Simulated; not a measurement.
B4C⁺, relaxed as a doublet with UKS PBE0-D4/def2-SVP, starting from the GFN1-xTB geometry. Force threshold 0.02 eV/Å.

The charge 1 doublet is spin-contaminated (final ⟨S²⟩ up to 0.92, 0.75 for a pure state). The structure comes from a short search, and lower isomers may exist.

Start:

Cartesian coordinates in Å:
```
B -0.428 1.355 -0.653
B 0.232 -0.685 0.957
B 0.400 -1.440 -0.462
B -0.216 0.815 0.856
C 0.012 -0.045 -0.698
```

**Question.** Estimate the energy that the relaxation releases and the steps that it takes.

**Answer.** 0.04 eV, in 5 steps; 6 s on 4 threads of Arm Neoverse V2 on a shared host. No frequencies were taken in this run, so the end may be a saddle point.

**Question.** Does the start keep its bonding and symmetry?

**Answer.** By distances, no bond broke or formed. The bond that changes most is B4–C5, from 1.79 to 1.74 Å (atoms count from 1). Point group C2v at the start, C2v at the end, both within 0.05 Å.

**Question.** Predict the relaxed structure.

**Answer.** 
```xyz
5

B    -0.4197    1.3611   -0.6545
B     0.2325   -0.6969    0.9386
B     0.4110   -1.4402   -0.4628
B    -0.2183    0.8226    0.8346
C    -0.0055   -0.0465   -0.6560
```
Bond lengths: 4 × B–C 1.47 to 1.74 Å; 3 × B–B 1.59 to 1.60 Å.
